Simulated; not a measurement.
Gd4+, configuration [Xe] 4f6 (the NIST ground configuration). Calculated with a radial shooting solver on a logarithmic mesh with Libxc functionals: scalar-relativistic Kohn-Sham, RPBE, spin-polarised, spherical densities, finite nucleus; open shells are filled with parallel spins first (spin-orbit coupling, left out, can overturn this in heavy ions); Fermi nuclear charge, rms radius 5.1569 fm.

Local quantities along the radius. ELF = 1/(1 + alpha^2) is the electron localisation function; alpha = (tau - tau_W)/tau_unif compares the Pauli kinetic energy density with that of the uniform gas (summed over spins). tau is taken from the large components.

```
   r/bohr * ELF (the largest magnitude, 0.999, reaches the edge; | marks zero)
 0.001602 |                                                      *
  0.00185 |                                                      *
 0.002136 |                                                      *
 0.002467 |                                                      *
 0.002849 |                                                      *
 0.003291 |                                                      *
  0.00377 |                                                      *
 0.004354 |                                                      *
 0.005029 |                                                      *
 0.005807 |                                                      *
 0.006707 |                                                      *
 0.007746 |                                                      *
 0.008945 |                                                     *
  0.01025 |                                                     *
  0.01184 |                                                    *
  0.01367 |                                                   *
  0.01579 |                                                *
  0.01823 |                                           *
  0.02105 |                                   *
  0.02432 |                         *
  0.02786 |                   *
  0.03217 |                 *
  0.03716 |                   *
  0.04291 |                         *
  0.04956 |                                *
  0.05723 |                                      *
   0.0661 |                                        *
  0.07573 |                                      *
  0.08746 |                                 *
    0.101 |                        *
   0.1166 |                  *
   0.1347 |                   *
   0.1556 |                           *
   0.1797 |                                    *
   0.2058 |                                        *
   0.2377 |                                      *
   0.2745 |                            *
   0.3171 |               *
   0.3662 |            *
   0.4229 |                       *
   0.4884 |                                    *
   0.5595 |                                       *
   0.6462 |                                     *
   0.7463 |                             *
   0.8619 |                   *
   0.9954 |                 *
     1.15 |                       *
    1.328 |                                *
    1.521 |                                     *
    1.757 |                                     *
    2.029 |                               *
    2.343 |                    *
    2.706 |        *
    3.125 | *
    3.609 *
    4.135 *
    4.775 *
```

On this mesh the ELF has minima near r = 0.032, 0.12, 0.37, 1.00 bohr, which separate the shells, and maxima near 0.066 (0.74), 0.21 (0.74), 0.56 (0.73), 1.5 (0.70).

The calculation behind this took 0.25 s on one thread (processor not recorded).
